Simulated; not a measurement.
The actinium ion Ac2+, configuration [Rn] 7s1.

Calculated with a radial shooting solver on a logarithmic mesh with Libxc functionals: scalar-relativistic Kohn-Sham, Slater X-alpha with alpha = 0.997, spin-polarised, spherical densities, finite nucleus; open shells are filled with parallel spins first (spin-orbit coupling, left out, can overturn this in heavy ions); Fermi nuclear charge, rms radius 5.6697 fm.

Energy parts (eV):
part                   energy
total              -704230.08
kinetic             816533.78
electron-nucleus  -1767207.30
Hartree             263751.84
exchange            -17308.40

Orbitals (lengths in bohr, moments of r in powers of bohr):
| orbital | occ. | eigenvalue (eV) | <1/r> | <r^4> |
|---|---|---|---|---|
| 1s up | 1 | -107418.6 | 115.8 | 2.322e-07 |
| 1s down | 1 | -107418.6 | 115.8 | 2.322e-07 |
| 2s up | 1 | -19925.71 | 27.32 | 0.00003215 |
| 2s down | 1 | -19925.70 | 27.32 | 0.00003215 |
| 2p up | 3 | -16771.81 | 23.23 | 0.00002827 |
| 2p down | 3 | -16771.80 | 23.23 | 0.00002827 |
| 3s up | 1 | -5007.010 | 10.11 | 0.001132 |
| 3s down | 1 | -5007.002 | 10.11 | 0.001132 |
| 3p up | 3 | -4121.464 | 8.951 | 0.001315 |
| 3p down | 3 | -4121.457 | 8.951 | 0.001315 |
| 3d up | 5 | -3311.626 | 8.341 | 0.001007 |
| 3d down | 5 | -3311.619 | 8.341 | 0.001007 |
| 4s up | 1 | -1269.421 | 4.409 | 0.02316 |
| 4s down | 1 | -1269.409 | 4.409 | 0.02316 |
| 4p up | 3 | -978.3162 | 3.915 | 0.03154 |
| 4p down | 3 | -978.3030 | 3.915 | 0.03154 |
| 4d up | 5 | -671.0008 | 3.541 | 0.03985 |
| 4d down | 5 | -670.9864 | 3.541 | 0.03984 |
| 4f up | 7 | -339.7081 | 3.197 | 0.04814 |
| 4f down | 7 | -339.6936 | 3.197 | 0.04813 |
| 5s up | 1 | -290.3242 | 1.968 | 0.4366 |
| 5s down | 1 | -290.2954 | 1.968 | 0.4364 |
| 5p up | 3 | -201.3424 | 1.706 | 0.7141 |
| 5p down | 3 | -201.3044 | 1.706 | 0.7138 |
| 5d up | 5 | -104.1399 | 1.404 | 1.522 |
| 5d down | 5 | -104.0847 | 1.404 | 1.521 |
| 6s up | 1 | -60.0432 | 0.8451 | 10.33 |
| 6s down | 1 | -59.9038 | 0.8474 | 10.09 |
| 6p up | 3 | -38.2149 | 0.6854 | 22.99 |
| 6p down | 3 | -37.8476 | 0.6938 | 21.36 |
| 7s up | 1 | -17.0800 | 0.3622 | 252.6 |
| 7s down | 0 | -14.6809 | 0.3741 | 243.7 |

The highest occupied level is 7s up at -17.080 eV. The electron density at the nucleus is 5.317e+06 e/bohr^3 (large components only). For comparison, the ionisation energy in NIST's Atomic Spectra Database is 17.44 eV (semi-empirical). In exact Kohn-Sham theory the highest level is minus the ionisation energy, but local and semilocal functionals leave it too shallow, through self-interaction and a potential that decays too fast; potentials with the right tail come closer. Spin moment in Bohr magnetons: 1. The spin density at the nucleus is 191.1 e/bohr^3 (1s 0.9, 2s 0.2, 3s 0.0, 4s -0.1, 5s -0.4, 6s -5.4, 7s 195.9). The density falls to 0.001 e/bohr^3 at r = 4.42 bohr. Summed over all electrons, <r^2> = 63.22 bohr^2, which gives a Langevin (diamagnetic) susceptibility term of -50.1 x 10^-6 cm^3/mol.

Time and hardware: the calculation behind this took 0.38 s of wall time on one thread (processor not recorded).
